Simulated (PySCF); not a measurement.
Job file and geometry (Å, from GFN2-xTB) of an NMR shielding run on SMILES O=C[C@@H]1O[C@H](F)OC[CH2][GeH2]1, C₅H₉FGeO₃, GIAO PBE0/pcSseg-1 NMR shielding, non-relativistic, gas phase (PySCF 2.14.0, density-fitted response routines); density fitting, a coarse starting grid and PySCF grid level 2 are the driver's defaults:

```
$ OMP_NUM_THREADS=1 python probes_run.py task.json out

{"job": {"kind": "nmr", "xc": "PBE0", "basis": "pcSseg-1"}, "charge": 0, "multiplicity": 1}
O      3.336020    -1.111962     0.594767
C      2.622383    -0.157168     0.755905
C      1.359531     0.039318     0.007751
O      0.706464     1.239002     0.405842
C     -0.044474     1.792351    -0.604910
F     -0.673446     2.860215    -0.029255
O     -0.944731     0.962077    -1.190252
C     -1.900563     0.353125    -0.309299
C     -1.646608    -1.147008    -0.238340
Ge     0.167222    -1.522526     0.495824
H      2.830459     0.619893     1.511521
H      1.555555     0.039614    -1.068488
H      0.585858     2.189036    -1.423715
H     -1.835850     0.814388     0.680004
H     -2.886710     0.563016    -0.734135
H     -1.728892    -1.561808    -1.243482
H     -2.410605    -1.614209     0.381285
H      0.125038    -1.543408     2.000539
H      0.773545    -2.804695     0.000975
```

Question: Write the output of this run.

Answer: 
```
coarse grid: 76408 points
cycle   1  E = -2597.0741163151  dE =  1.025e+00  |g| = 1.405e+00  |ddm| = 4.055e+00
cycle   2  E = -2596.5367520512  dE =  5.374e-01  |g| = 2.174e+00  |ddm| = 2.637e+00
cycle   3  E = -2597.3086792031  dE = -7.719e-01  |g| = 4.500e-01  |ddm| = 2.150e+00
cycle   4  E = -2597.3434542042  dE = -3.478e-02  |g| = 1.151e-01  |ddm| = 3.805e-01
cycle   5  E = -2597.3454599124  dE = -2.006e-03  |g| = 2.608e-02  |ddm| = 8.959e-02
cycle   6  E = -2597.3455560450  dE = -9.613e-05  |g| = 9.495e-03  |ddm| = 2.071e-02
cycle   7  E = -2597.3455689634  dE = -1.292e-05  |g| = 2.247e-03  |ddm| = 7.904e-03
cycle   8  E = -2597.3455697903  dE = -8.270e-07  |g| = 8.302e-04  |ddm| = 2.218e-03
final grid: 162656 points
cycle   9  E = -2597.3455704252  dE =  1.505e-07  |g| = 1.436e-03  |ddm| = 2.510e-03
cycle  10  E = -2597.3455695331  dE =  8.921e-07  |g| = 2.656e-03  |ddm| = 2.890e-03
cycle  11  E = -2597.3455707759  dE = -1.243e-06  |g| = 2.537e-04  |ddm| = 1.988e-03
cycle  12  E = -2597.3455707864  dE = -1.052e-08  |g| = 2.703e-05  |ddm| = 1.892e-04
cycle  13  E = -2597.3455707865  dE = -1.164e-10  |g| = 9.302e-06  |ddm| = 2.139e-05
converged SCF energy = -2597.3455707865

GIAO shielding tensors (ppm)
atom      isotropic    diamagn.    paramagn.     s11        s22        s33       span
  0 O     -331.247     396.225    -727.472   -973.344   -407.854    387.459   1360.803
  1 C      -22.755     247.939    -270.693   -108.330    -43.021     83.087    191.417
  2 C      107.160     253.030    -145.871     73.886    109.433    138.160     64.274
  3 O      244.182     401.444    -157.262    169.806    247.818    314.922    145.116
  4 C       67.386     238.205    -170.818     47.099     67.963     87.097     39.998
  5 F      285.390     472.431    -187.041    193.921    291.572    370.676    176.755
  6 O      221.175     399.473    -178.298    176.700    222.454    264.371     87.671
  7 C      126.072     246.210    -120.137     86.234    125.018    166.965     80.731
  8 C      168.375     251.205     -82.830    149.340    170.799    184.987     35.647
  9 Ge    1478.846    2755.353   -1276.508   1390.550   1480.717   1565.271    174.721
 10 H       21.270      27.751      -6.481     18.035     20.351     25.424      7.389
 11 H       27.026      32.578      -5.552     22.310     27.620     31.149      8.839
 12 H       25.606      28.219      -2.613     22.576     23.012     31.231      8.655
 13 H       27.274      31.159      -3.885     22.867     28.095     30.861      7.994
 14 H       27.575      28.319      -0.744     21.341     27.103     34.282     12.941
 15 H       29.988      30.427      -0.439     25.145     27.965     36.853     11.708
 16 H       30.621      29.854       0.766     25.281     27.834     38.747     13.465
 17 H       27.758      29.819      -2.062     21.735     22.695     38.843     17.107
 18 H       27.362      29.730      -2.368     20.317     21.866     39.905     19.588
```

Relativistic effects, spin–orbit coupling among them, are left out; they matter for Ge and for the light atoms bonded to it.

Size and cost of the density-fitted run: 239 basis functions, 66 s wall time on 1 thread of an Arm Neoverse V2, shared host; peak memory 1.1 GiB.
